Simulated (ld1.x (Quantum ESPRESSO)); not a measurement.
## Building the PAW potential for At (PBE, scalar-relativistic).

ld1.x (Quantum ESPRESSO) 7.5 input, shortened:

```
&input
   title='At', zed=85., rel=1, dft='PBE', iswitch=3,
   config='[Xe] 4f14 5d10 6s2 6p5 6d-2'
 /
 &inputp
   pseudotype=3, lpaw=.true., tm=.true., lloc=-1, rcloc=1.00,
   nlcc=.false.,
   which_augfun='BESSEL', rmatch_augfun=0.65
 /
6
6S  1  0   2.00   0.00  0.60  0.80  0.0
6S  1  0   0.00   2.05  0.60  0.80  0.0
6P  2  1   5.00   0.00  2.40  2.70  0.0
6P  2  1   0.00   0.10  2.40  2.70  0.0
6D  3  2  -2.00  -0.05  1.55  1.95  0.0
6D  3  2  -2.00   2.45  1.55  1.95  0.0
 &test
   configts(1)='6s2 6p5'
 /
```

All-electron outer shells of the reference configuration (PBE, scalar-relativistic, ld1.x):

| shell | level (eV) | outermost node (bohr) | outermost maximum (bohr) |
| --- | --- | --- | --- |
| 5p | -116.83 | 0.46 | 0.82 |
| 5d | -39.62 | 0.49 | 0.97 |
| 6s | -19.37 | 0.93 | 1.70 |
| 6p | -6.67 | 1.07 | 2.19 |

Task: Is a potential produced?

Result: No. ld1.x (Quantum ESPRESSO) 7.5 stopped with "new_paw_hamiltonian: negative rho": the spherical valence density built from the smooth waves and the augmentation charge turned negative at some radius. The 6s radius of 0.80 bohr lies inside the outermost node of the all-electron wave at 0.93 bohr.

The run behind this lasted 0.23 s of wall time on one thread (processor not recorded).
